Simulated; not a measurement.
Reaction (formal exchange of groups at a Ga–O bond): `[GaH2][O][SbH2]` + `CC[SiH3]` → `[SiH3]C[CH2][GaH2]` + `[OH][SbH2]`

Program: an electronic-structure code. Geometries: PBE0-D4/def2-TZVP. ΔE: electronic, gas phase. CCSD(T)/CBS adds triple-zeta CCSD(T) − MP2 to the extrapolated MP2 energy (def2 sets, frozen cores). DFT in def2-TZVPP. B3LYP here is the variant with VWN-RPA as its local correlation; programs differ in this. HSE06 is defined as in plane-wave codes. def2 core potentials past Kr. For Ga, Sb outer-core shells are correlated without core-valence functions, which leaves a few kJ/mol of doubt a bond. Scalar relativity is left out up to krypton. Each species was taken in one conformer, which may not be the lowest.

```tsv
level	ΔE (kJ/mol)	difference from CCSD(T)/CBS
r2SCAN0-D4	92.5	1.1
BHLYP-D4	104.4	13.0
B2PLYP	105.8	14.4
r2SCAN	94.5	3.1
B3LYP	106.0	14.6
HSE06	89.6	-1.8
CAM-B3LYP	105.6	14.2
SCS-MP2/def2-TZVPP	103.4	12.0
SCS-MP2/def2-QZVPP	101.9	10.5
MP2/CBS(def2)	92.6	1.2
CCSD(T)/CBS	91.4	0
```

Largest T1 diagnostic among the species: 0.016.

Leaving LDA and LC-ωPBE aside and taking each functional with its dispersion term where it has one, the values, not all of them listed here, spread over 20.4 kJ/mol, from revPBE-D4 to B2PLYP. LDA lies −14.4 kJ/mol from PBE without D4. At CCSD(T), def2-SVP lies +29.1 kJ/mol from the extrapolated value and def2-TZVPP +4.0 kJ/mol. The D4 term adds −6.0 kJ/mol with B3LYP and −3.1 kJ/mol with PBE0; it sums over pairs of atoms, weighted by their polarisabilities, and B3LYP, whose exchange is more repulsive, gets the larger term.

CCSD(T)/CBS has its own doubt, a few kJ/mol and more with outer-core shells, so smaller differences from it don't rank the levels.

Wall-clock times of runs on species here (5 to 13 atoms): revPBE-D4/def2-TZVPP single point (4 runs), 1 to 3 s each; BHLYP-D4/def2-TZVPP single point (4 runs), 1.2 to 4.9 s each; MP2/def2-QZVPP single point (4 runs), 4.6 to 40 s each; PBE0-D4/def2-TZVP vibrational analysis (4 runs), 27 s to 3.8 min each. They ran on 2 to 4 threads of Arm Neoverse V1 or Intel Xeon Platinum 8375C (where recorded). Some hosts were shared with other jobs. The program was a development build.
